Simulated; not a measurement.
Results of a calculation; reference values are marked as such.
Th10+, 80 electrons, occupied as [Hg] (the NIST ground configuration). Code: a radial shooting solver on a logarithmic mesh with Libxc functionals. Model: Dirac Kohn-Sham, PBE, spin-unpolarised, spherical densities, finite nucleus; Fermi nuclear charge, rms radius 5.7848 fm.

Spin-orbit splittings of the eigenvalues, e(l+1/2) - e(l-1/2), with zeta = 2 splitting/(2l+1) and mean radii in bohr:

[
 {"shell": "2p", "occ.": "6", "splitting (eV)": "3433", "zeta (eV)": "2289", "<r> j=l-1/2": "0.04746", "<r> j=l+1/2": "0.05741"},
 {"shell": "3p", "occ.": "6", "splitting (eV)": "786.3", "zeta (eV)": "524.2", "<r> j=l-1/2": "0.1430", "<r> j=l+1/2": "0.1610"},
 {"shell": "3d", "occ.": "10", "splitting (eV)": "161.4", "zeta (eV)": "64.56", "<r> j=l-1/2": "0.1390", "<r> j=l+1/2": "0.1443"},
 {"shell": "4p", "occ.": "6", "splitting (eV)": "202.8", "zeta (eV)": "135.2", "<r> j=l-1/2": "0.3302", "<r> j=l+1/2": "0.3662"},
 {"shell": "4d", "occ.": "10", "splitting (eV)": "37.54", "zeta (eV)": "15.02", "<r> j=l-1/2": "0.3640", "<r> j=l+1/2": "0.3749"},
 {"shell": "4f", "occ.": "14", "splitting (eV)": "9.585", "zeta (eV)": "2.739", "<r> j=l-1/2": "0.3670", "<r> j=l+1/2": "0.3725"},
 {"shell": "5p", "occ.": "6", "splitting (eV)": "47.06", "zeta (eV)": "31.37", "<r> j=l-1/2": "0.7251", "<r> j=l+1/2": "0.8011"},
 {"shell": "5d", "occ.": "10", "splitting (eV)": "7.159", "zeta (eV)": "2.864", "<r> j=l-1/2": "0.8940", "<r> j=l+1/2": "0.9189"}
]

Timing: the calculation behind this needed 0.24 s of wall time on one thread (processor not recorded).
